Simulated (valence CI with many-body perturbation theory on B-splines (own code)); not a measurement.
# Energy levels of Mt LXXVII

Method: configuration interaction combined with many-body perturbation theory (CI+MBPT): five valence electrons over a frozen Dirac-Fock core [Ar] 3d10, radial functions for each j: 9 s, 9 p, 8 d, 6 f, 3 g, 1 h, with the one-electron correlation potential Σ1 (screened to all orders), the two-electron term Σ2, the three-electron term Σ3, Breit, model QED; selected single and double excitations, second order for the rest, scaled by the run's own slope (own B-spline code, finite nucleus).

The last digits are not significant, and no measured levels were compared; by estimate large intervals hold to a few tenths of a per cent, small ones and those within an open d or f shell to about a per cent. Among the levels kept, up to 720 cm⁻¹ of a level comes from second order outside the variational space, and about a tenth of that is noise between levels of different J, which matters for small intervals.

Levels 1 to 33 of 33, with energies above the lowest level, (4s^2 4p1/2^2 4p3/2) J=3/2. "Leading %" is the weight of the configuration and term that name the level; weights of strongly mixed levels are sums over their largest components and can fall short, so below about 35 % the name and the second component can differ from the true leading terms, or belong to a minority configuration. In the jj column 3d3/2^4 stands for four electrons in 3d with j = 3/2. Lifetimes count E1, E2, E3, M1 and M2 decay at the calculated energies, and are blank where another channel may lead or the interval is too uncertain; long ones can be off by a factor of two.

```csv
No.,Configuration,Term,J,E (eV),Leading %,Leading jj,Second component,Lifetime
1,4s2 4p3,2P°,3/2,0.0,49,4s^2 4p1/2^2 4p3/2 (100 %),28 % 4s2 4p3 2D°,
2,4s2 4p2 4d,2D,3/2,286.6,43,4s^2 4p1/2^2 4d3/2 (100 %),32 % 4s2 4p2 4d 4F,13.8 ps
3,4s2 4p2 4d,2D,5/2,448.7,36,4s^2 4p1/2^2 4d5/2 (100 %),18 % 4s2 4p2 4d 4D,547 fs
4,4s2 4p2 4f,2F°,5/2,754.6,41,4s^2 4p1/2^2 4f5/2 (99 %),29 % 4s2 4p2 4f 4G°,709 fs
5,4s2 4p3,4S°,3/2,796.6,55,4s^2 4p1/2 4p3/2^2 (100 %),44 % 4s2 4p3 2D°,224 ps
6,4s2 4p3,2D°,5/2,805.7,99,4s^2 4p1/2 4p3/2^2 (99 %),,26.6 ps
7,4s2 4p2 4f,2F°,7/2,806.9,38,4s^2 4p1/2^2 4f7/2 (100 %),17 % 4s2 4p2 4f 4F°,1.47 ps
8,4s2 4p3,2P°,1/2,817.2,100,4s^2 4p1/2 4p3/2^2 (100 %),,328 ps
9,4s 4p4,4P,5/2,1001.0,66,4s 4p1/2^2 4p3/2^2 (97 %),31 % 4s 4p4 2D,252 fs
10,4s 4p4,2S,1/2,1027.5,62,4s 4p1/2^2 4p3/2^2 (94 %),23 % 4s 4p4 4P,101 fs
11,4s 4p4,2P,3/2,1029.0,47,4s 4p1/2^2 4p3/2^2 (89 %),31 % 4s 4p4 2D,54.7 fs
12,4s2 4p2 4d,4F,5/2,1080.8,46,4s^2 4p1/2 4p3/2 4d3/2 (99 %),44 % 4s2 4p2 4d 2F,18.1 ps
13,4s2 4p2 4d,4F,3/2,1082.7,40,4s^2 4p1/2 4p3/2 4d3/2 (98 %),26 % 4s2 4p2 4d 4D,575 fs
14,4s2 4p2 4d,4D,1/2,1082.7,80,4s^2 4p1/2 4p3/2 4d3/2 (99 %),13 % 4s2 4p2 4d 2P,18.7 ps
15,4s2 4p2 4d,2G,7/2,1090.2,57,4s^2 4p1/2 4p3/2 4d3/2 (99 %),25 % 4s2 4p2 4d 2F,63.7 ps
16,4s2 4p2 4d,2D,5/2,1116.2,38,4s^2 4p1/2 4p3/2 4d3/2 (98 %),24 % 4s2 4p2 4d 2F,29.3 fs
17,4s2 4p2 4d,2D,3/2,1120.6,36,4s^2 4p1/2 4p3/2 4d3/2 (91 %),26 % 4s2 4p2 4d 2P,19.6 fs
18,4s2 4p2 4d,2P,1/2,1121.8,39,4s^2 4p1/2 4p3/2 4d3/2 (95 %),32 % 4s2 4p2 4d 4P,25.1 fs
19,4s2 4p2 4d,4D,7/2,1229.2,49,4s^2 4p1/2 4p3/2 4d5/2 (100 %),36 % 4s2 4p2 4d 4F,154 ps
20,4s2 4p2 4d,2G,9/2,1239.2,65,4s^2 4p1/2 4p3/2 4d5/2 (100 %),34 % 4s2 4p2 4d 4F,851 ps
21,4s2 4p2 4d,2P,3/2,1241.9,48,4s^2 4p1/2 4p3/2 4d5/2 (99 %),23 % 4s2 4p2 4d 4P,729 fs
22,4s2 4p2 4d,2F,5/2,1245.2,39,4s^2 4p1/2 4p3/2 4d5/2 (99 %),26 % 4s2 4p2 4d 2D,768 fs
23,4s2 4p2 4d,4P,5/2,1260.2,42,4s^2 4p1/2 4p3/2 4d5/2 (98 %),36 % 4s2 4p2 4d 2D,260 fs
24,4s2 4p2 4d,2F,7/2,1263.7,68,4s^2 4p1/2 4p3/2 4d5/2 (99 %),17 % 4s2 4p2 4d 4F,310 fs
25,4s2 4p2 4d,2D,3/2,1268.2,60,4s^2 4p1/2 4p3/2 4d5/2 (99 %),23 % 4s2 4p2 4d 2P,460 fs
26,4s2 4p2 4d,2P,1/2,1270.0,55,4s^2 4p1/2 4p3/2 4d5/2 (99 %),38 % 4s2 4p2 4d 2S,381 fs
27,4s 4p3 4d,4D°,5/2,1284.4,29,4s 4p1/2^2 4p3/2 4d3/2 (98 %),16 % 4s 4p3 4d 6D°,4.52 ps
28,4s 4p3 4d,4D°,3/2,1285.2,30,4s 4p1/2^2 4p3/2 4d3/2 (98 %),19 % 4s 4p3 4d 6D°,1.13 ps
29,4s 4p3 4d,4P°,1/2,1286.0,48,4s 4p1/2^2 4p3/2 4d3/2 (99 %),24 % 4s 4p3 4d 6D°,6.59 ps
30,4s 4p3 4d,2F°,7/2,1294.0,27,4s 4p1/2^2 4p3/2 4d3/2 (98 %),22 % 4s 4p3 4d 4F°,4.61 ps
31,4s 4p3 4d,2D°,3/2,1309.7,34,4s 4p1/2^2 4p3/2 4d3/2 (93 %),14 % 4s 4p3 4d 4D°,99.3 fs
32,4s 4p3 4d,2F°,5/2,1317.1,36,4s 4p1/2^2 4p3/2 4d3/2 (96 %),20 % 4s 4p3 4d 4G°,50.3 fs
33,4s 4p3 4d,4D°,1/2,1318.6,44,4s 4p1/2^2 4p3/2 4d3/2 (95 %),30 % 4s 4p3 4d 2P°,61.7 fs
```

The ionisation energy to 4s2 4p2 3P_0 of the next ion comes out as 6128.7 eV (NIST: 6130 ± 110 eV (theoretical)). All 33 levels together are meant to be complete up to 1362.1 eV.

The calculation behind this needed 67 s of wall time on one thread of Arm Neoverse V1. The host was shared with other jobs, which can slow a run.
